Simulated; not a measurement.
The numbers below are computed, except where a source is named.
Species: Po34+. Configuration: [Kr] 4d10 4f4. Code: a radial shooting solver on a logarithmic mesh with Libxc functionals. Model: scalar-relativistic Kohn-Sham, PBE, spin-unpolarised, spherical densities, point nucleus.

Normalised radial functions P(r) = r R(r), r in bohr:

```
   r/bohr * 3p, o 4s, + 4f (the largest magnitude, 2.68, reaches the edge; | marks zero, & curves that meet)
 0.001921                             &   o
 0.002183                             +*  o
 0.002481                             +*  o
  0.00282                             +*  o
  0.00323                             +*   o
 0.003672                             +*   o
 0.004173                             +*   o
 0.004743                             + *  o
 0.005434                             + *  o
 0.006176                             +  *  o
 0.007019                             +  * o
 0.007978                             +   *o
 0.009067                             +    &
  0.01039                             +   o *
  0.01181                             +   o  *
  0.01342                             +  o    *
  0.01525                             + o      *
  0.01733                             &          *
  0.01986                            o+           *
  0.02257                          o  +            *
  0.02565                         o   +              *
  0.02916                       o     +               *
  0.03314                      o      +               *
  0.03796                     o       +               *
  0.04315                    o        +              *
  0.04904                     o       |+           *
  0.05574                       o     |+        *
  0.06335                         o   |+    *
  0.07258                             & +
  0.08249                       *     |  &
  0.09375                 *           |   +  o
   0.1066           *                 |    +    o
   0.1211      *                      |     +     o
   0.1387   *                         |       +   o
   0.1577  *                          |        o+
   0.1792   *                         |   o       +
   0.2037      *                    o |             +
   0.2315           *        o        |               +
   0.2652              o *            |                 +
   0.3015          o         *        |                 +
   0.3426         o             *     |                 +
   0.3894          o               *  |               +
   0.4461             o              *|             +
   0.5071                  o         *|          +
   0.5763                      o      *       +
    0.655                         o   *     +
   0.7444                           o *   +
   0.8529                            o* +
   0.9694                             &+
    1.102                             &
    1.252                             &
    1.423                             &
     1.63                             &
    1.853                             &
    2.106                             &
```

3p: eigenvalue -4648.2 eV, 1 radial node at r = 0.0724 bohr, <r> = 0.170 bohr, 90 % of the charge inside 0.254 bohr. 4s: eigenvalue -2117.9 eV, 3 radial nodes at r = 0.0180, 0.0736, 0.196 bohr, <r> = 0.354 bohr, 90 % of the charge inside 0.503 bohr. 4f: eigenvalue -1326.5 eV, 0 radial nodes, <r> = 0.358 bohr, 90 % of the charge inside 0.538 bohr.

Timing: the run behind this needed 0.12 s (wall time) on one thread (processor not recorded).
